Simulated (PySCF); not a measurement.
PySCF 2.14 output of a UHF calculation on a single atom or ion in cc-pVTZ-PP with ECP60MDF (5s4p3d1f, 39 functions), with scalar relativity through the core potential:

```
SCF conv_tol = 1e-09
number electrons alpha = 12  beta = 10
cycle= 1 E= -235.815088197595  delta_E= -0.00242  |g|= 0.0158  |ddm|= 0.0882
cycle= 2 E= -235.815290561266  delta_E= -0.000202  |g|= 0.00483  |ddm|= 0.024
cycle= 3 E= -235.815312768317  delta_E= -2.22e-05  |g|= 0.000313  |ddm|= 0.0111
cycle= 4 E= -235.815312872136  delta_E= -1.04e-07  |g|= 3.26e-05  |ddm|= 0.00102
cycle= 5 E= -235.815312872662  delta_E= -5.26e-10  |g|= 7.18e-06  |ddm|= 8.4e-05
converged SCF energy = -235.815312872662  <S^2> = 2.0067528  2S+1 = 3.0044985
```

The run itself started from symmetry-adapted Hartree-Fock orbitals and held the occupation by maximum overlap, so the iterations belong to that start.

Task: Which element, charge and spin multiplicity is this?

Result: Po²⁺ (polonium, charge +2), multiplicity 3; the state was [Xe] 4f14 5d10 6s2 6p2, high-spin 3P determinant.

Energies and moments cover only the electrons outside the core potential. Spin-orbit coupling is strong in this species (close to jj coupling), so the high-spin LS determinant is a model state, not a physical level.

Time and hardware: the PySCF run behind this took 0.15 s on one thread of Arm Neoverse V1. The host was shared with other jobs, which can slow a run. Work shared with other runs, such as the integrals, isn't counted.
